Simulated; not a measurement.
Ionisation of the curium ion Cm+, [Rn] 5f7 7s2, to [Rn] 5f8 as the strength of local exchange is varied. All-electron calculation, Dirac Kohn-Sham, Slater X-alpha exchange (alpha = 2/3 is LDA exchange), no correlation, spin-unpolarised, spherical densities, point nucleus; open shells fill j = l - 1/2 first. Program: a radial shooting solver on a logarithmic mesh with Libxc functionals.

alpha  E(Cm+) (hartree)  exchange (hartree)  IE (eV)  -e of the level emptied (eV)  <r> of it (bohr)
0.563       -31264.1429           -414.7896   11.543                 9.082 (7s1/2)             3.590
0.667       -31340.8620           -492.6578   10.809                 9.748 (7s1/2)             3.512
0.716       -31377.0758           -529.4795   10.428                10.070 (7s1/2)             3.476
0.72        -31380.0339           -532.4891   10.396                10.097 (7s1/2)             3.474
0.766       -31414.0730           -567.1410   10.017                10.404 (7s1/2)             3.441
0.858       -31482.2650           -636.6709    9.204                11.033 (7s1/2)             3.378
0.913       -31523.1043           -678.3816    8.685                11.418 (7s1/2)             3.341
0.935       -31539.4551           -695.0960    8.470                11.574 (7s1/2)             3.327

NIST Atomic Spectra Database: 12.4 +/- 0.4 eV (semi-empirical). The central value is not met in this range of alpha. Spin polarisation and multiplet splitting are left out, so open shells lie too high by an amount that depends on their filling.

Beside tabulated values, note that spin-unpolarised runs miss the spin-polarisation part of the exchange energy of open shells.

Run times: 16 timed runs behind this needed 0.18 to 0.21 s of wall time each (median 0.2 s), on one thread (processor not recorded).
